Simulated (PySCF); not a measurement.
**Radial density of Fm(63+) (fermium, charge +63)**

MN15, [Kr] 4d1, 2D determinant. All numbers are calculated (PySCF 2.14, scalar relativity by spin-free X2C-1e, in an even-tempered Gaussian basis (18 s from 10 bohr⁻², ratio 2.5; 14 p from 13 bohr⁻², ratio 2.5; 8 d from 13 bohr⁻², ratio 2.5; 4 f from 53 bohr⁻², ratio 2.7; 3 g from 80 bohr⁻², ratio 2.7)).

| r (bohr) | 4πr²ρ (e/bohr) | 4πr²(ρα − ρβ) |
| --- | --- | --- |
| 0.0108 | 140.1 | -0.0016 |
| 0.0181 | 136.2 | 0.0214 |
| 0.0304 | 192.3 | 0.2615 |
| 0.0512 | 167.6 | 1.3105 |
| 0.0861 | 165.6 | 1.9727 |
| 0.145 | 126.1 | 0.0702 |
| 0.244 | 56.28 | 4.7322 |
| 0.410 | 11.52 | 1.2806 |
| 0.690 | 0.03353 | 0.0063 |

Densities and radii are taken from the X2C orbitals without a picture-change correction, which distorts them close to the nucleus.

Spin-orbit coupling, absent here, splits the open shell strongly.
